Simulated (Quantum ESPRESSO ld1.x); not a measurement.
Results of a calculation; reference values are marked as such.
All-electron atom: Pa LXXIV in [Ar].

Code: ld1.x of Quantum ESPRESSO 7.5. Model: scalar-relativistic Kohn-Sham, LDA (Slater exchange, VWN5 correlation), spin-polarised, spherical densities, point nucleus.

Energy parts (eV):
total: -564457.9
kinetic: 687710.9
electron-nucleus: -1298621.1
Hartree: 52402.6
exchange-correlation: -5950.3

Orbitals (lengths in bohr, moments of r in powers of bohr; r(max) is where P^2 peaks; r(90%) holds 90 % of the orbital's charge):
1s: occ. 2; eigenvalue (eV) -119243; r(90%) 0.0256; <r^4> 2.070e-07; <r> 0.01386; r(max) 0.0083
2s: occ. 2; eigenvalue (eV) -27146.2; r(90%) 0.0901; <r^4> 0.00002745; <r> 0.05782; r(max) 0.049
2p: occ. 6; eigenvalue (eV) -23667.6; r(90%) 0.0875; <r^4> 0.00002438; <r> 0.05361; r(max) 0.042
3s: occ. 2; eigenvalue (eV) -10653.1; r(90%) 0.207; <r^4> 0.0007820; <r> 0.1419; r(max) 0.134
3p: occ. 6; eigenvalue (eV) -9655.03; r(90%) 0.213; <r^4> 0.0008598; <r> 0.1433; r(max) 0.134

The highest occupied level is 3p at -9655.0 eV. Summed over all electrons, <r^2> = 0.2182 bohr^2, which gives a Langevin (diamagnetic) susceptibility term of -0.173 x 10^-6 cm^3/mol.

Cost: the calculation behind this needed 0.61 s of wall time on one thread (processor not recorded).
